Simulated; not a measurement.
Results of a calculation; reference values are marked as such.
Species: the caesium ion Cs3.75+. Configuration: [Kr] 4d10 5s2 5p(up 3, down 0.25) (fractional occupations, a model configuration). Level of theory: scalar-relativistic Kohn-Sham, r2SCAN, spin-polarised, spherical densities, finite nucleus; meta-GGA in the generalised Kohn-Sham scheme; Fermi nuclear charge, rms radius 4.8041 fm (a radial shooting solver on a logarithmic mesh with Libxc functionals).

X-ray form factor f0, the Fourier transform of the density (f0(0) = 51.25):

sin(theta)/lambda (1/angstrom),f0 (electrons)
0.05,50.646
0.1,48.961
0.15,46.518
0.2,43.702
0.25,40.834
0.3,38.112
0.4,33.341
0.5,29.370
0.6,26.029
0.8,21.048
1,17.885
1.25,15.161
1.5,12.818
2,8.855

The run behind this took 0.24 s on one thread (processor not recorded).
